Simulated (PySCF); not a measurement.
## Core levels of SMILES CC#[N]->[Au][OH], C2H4AuNO

Bonds: Au1-N2 1.961 Å, Au1-O8 1.940 Å, N2-C3 1.154 Å, C3-C4 1.447 Å. C4 carries H5, H6, H7; O8 carries H9.

Level of theory for the core levels: PBE0/pcSseg-1 (x2c-TZVPall-2c with s functions decontracted on Au), isolated molecule, Gaussian nuclear model, PBE0-D3(BJ)/def2-SVP geometry (PySCF 2.14.0).

Spinor energies are not binding energies: they lack relaxation and carry the functional's self-interaction error, while the splittings of deep shells compare well with spectra.

Question: List the spinor energies −ε of Au1 between 25 eV and 9 keV with their spin–orbit splittings (two-component X2C with spin–orbit coupling (screened-nuclear two-electron part)).

Answer: 
```json
{"shell": "3s", "−ε (eV)": "3383.5", "splitting (eV)": ""}
{"shell": "3p1/2", "−ε (eV)": "3118.0", "splitting (eV)": "405.88"}
{"shell": "3p3/2", "−ε (eV)": "2712.1", "splitting (eV)": ""}
{"shell": "3d3/2", "−ε (eV)": "2273.1", "splitting (eV)": "86.99"}
{"shell": "3d5/2", "−ε (eV)": "2186.1", "splitting (eV)": ""}
{"shell": "4s", "−ε (eV)": "743.8", "splitting (eV)": ""}
{"shell": "4p1/2", "−ε (eV)": "630.2", "splitting (eV)": "97.70"}
{"shell": "4p3/2", "−ε (eV)": "532.5", "splitting (eV)": ""}
{"shell": "4d3/2", "−ε (eV)": "346.7", "splitting (eV)": "18.43"}
{"shell": "4d5/2", "−ε (eV)": "328.3", "splitting (eV)": ""}
{"shell": "4f5/2", "−ε (eV)": "88.36", "splitting (eV)": "3.75"}
{"shell": "4f7/2", "−ε (eV)": "84.61", "splitting (eV)": ""}
{"shell": "5s", "−ε (eV)": "113.67", "splitting (eV)": ""}
{"shell": "5p1/2", "−ε (eV)": "76.27", "splitting (eV)": "16.65"}
{"shell": "5p3/2", "−ε (eV)": "59.61", "splitting (eV)": ""}
```

Run time: the PySCF run behind this (9 atoms in its input) needed 2.3 min of wall time on one thread of Intel Xeon 6975P-C, with a peak memory of 1.4 GiB. The host was shared with other jobs, which can slow a run.
